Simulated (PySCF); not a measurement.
# Isomers of C10H14: computed energies against enthalpies of formation

**Experimental background.**

CRC Handbook of Chemistry and Physics lists, for the gas at 298.15 K: enthalpy of formation of `CC(C)(C)c1ccccc1` (tert-butylbenzene) -23 kJ/mol; enthalpy of formation of `CCCCc1ccccc1` -11.8 kJ/mol.

The results are set against them at the end.

Differences of these values give the isomerisation enthalpies. Geometries: GFN2-xTB; runs in PySCF, gas phase, with a dispersion term only where the level names one. Total electronic energies (Eh):

```csv
SMILES,PBE0/pcSseg-1
CC(C)(C)c1ccccc1,-388.97518
CCCCc1ccccc1,-388.97640
```

Zero-point and thermal terms are left out, so the computed numbers are electronic energies.

## Comparison

Relative to `CC(C)(C)c1ccccc1`, the lowest by measurement, in kJ/mol (measured: enthalpies at 298.15 K; computed: electronic energies):

```json
{"SMILES": "CC(C)(C)c1ccccc1", "measured": "0.0", "PBE0/pcSseg-1": "0.0"}
{"SMILES": "CCCCc1ccccc1", "measured": "11.2", "PBE0/pcSseg-1": "-3.2"}
```

Measured values: -23 kJ/mol (298.15 K; CRC Handbook of Chemistry and Physics) for the first row; the others come from the same table. Unsigned miss: PBE0/pcSseg-1 14.4 kJ/mol. PBE0/pcSseg-1 puts another isomer lowest. One conformer stands for `CCCCc1ccccc1`, not necessarily the lowest, while the measurement averages over conformers. Where a level misses, the cause wasn't examined.

The values belong to the conformer `[CH3:1][CH2:2][CH2:3][CH2:4][c:5]1[cH:6][cH:7][cH:8][cH:9][cH:10]1`: C1–C2–C3–C4 -178°, C2–C3–C4–C5 -66°, C3–C4–C5–C6 100°.

Of two timed runs behind this (PBE0/pcSseg-1 NMR shielding; inputs of 24 atoms), the shorter took 46 s of wall time and the longer 52 s, on one thread (processor not recorded).
